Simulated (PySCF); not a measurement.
Spin states and ions at one geometry of [Ra(OCH3)]+

PySCF 2.14.0, RKS PBE, Ra CRENBL with ECP78, O def2-SVP, C def2-SVP, H def2-SVP; non-relativistic Hamiltonian with scalar-relativistic core potentials where named; density fitting; no spin-orbit coupling; singlets restricted, open shells unrestricted. The geometry is relaxed for charge +1, singlet, vacuum:

```xyz
6

Ra    0.0000    0.0000   -0.2931
O     0.0000    0.0000    1.9624
C     0.0000    0.0000    3.3688
H    -1.0360    0.0000    3.7788
H     0.5181   -0.8972    3.7788
H     0.5181    0.8972    3.7788
```

Energies count from the relaxed state; an electron taken off or put on is at rest in vacuum. Charges and spins are Mulliken's.

Problem. Order these states by energy, lowest first.
A. charge 0, doublet, vacuum
B. charge +1, singlet, vacuum
C. charge +1, triplet, vacuum
D. charge +2, doublet, vacuum

Solution. A (-4.68 eV), B (0.00 eV), C (3.79 eV), D (12.60 eV).

Problem. How do charge and spin on the first atom follow?

Solution. 
```json
{"state": "charge +1, singlet, vacuum", "spin squared": "0.00", "charge on Ra1 (e)": "1.40", "spin on Ra1 (e)": "0.00", "dipole about the centre of mass (D)": "4.49"}
{"state": "charge +1, triplet, vacuum", "spin squared": "2.00", "charge on Ra1 (e)": "0.82", "spin on Ra1 (e)": "1.01", "dipole about the centre of mass (D)": "4.43"}
{"state": "charge +2, doublet, vacuum", "spin squared": "0.75", "charge on Ra1 (e)": "1.77", "spin on Ra1 (e)": "0.01", "dipole about the centre of mass (D)": "4.32"}
{"state": "charge 0, doublet, vacuum", "spin squared": "0.75", "charge on Ra1 (e)": "0.48", "spin on Ra1 (e)": "1.01", "dipole about the centre of mass (D)": "1.80"}
```

With an electron taken off (doublet) the charges change, summed by element, by Ra +0.38 e, O +0.23 e, C -0.03 e, H +0.42 e. The vertical ionisation energy is 12.60 eV, against −ε(HOMO) = 9.05 eV of the relaxed state. The level lies 3.5 eV too high, as is usual for semilocal functionals and global hybrids, which keep a self-interaction error.

With an electron put on (doublet) the charges change, summed by element, by Ra -0.91 e, O -0.01 e, C +0.03 e, H -0.11 e. The vertical electron affinity is 4.68 eV, against −ε(LUMO) = 6.45 eV of the relaxed state.

Open shells may have lower solutions than those found.

Run times: 6 timed runs behind this (inputs of 6 atoms) took 1 to 16 s of wall time each (median 2.6 s), on 2 threads of AMD EPYC 9B45 (Zen 5). The hosts were shared with other jobs.
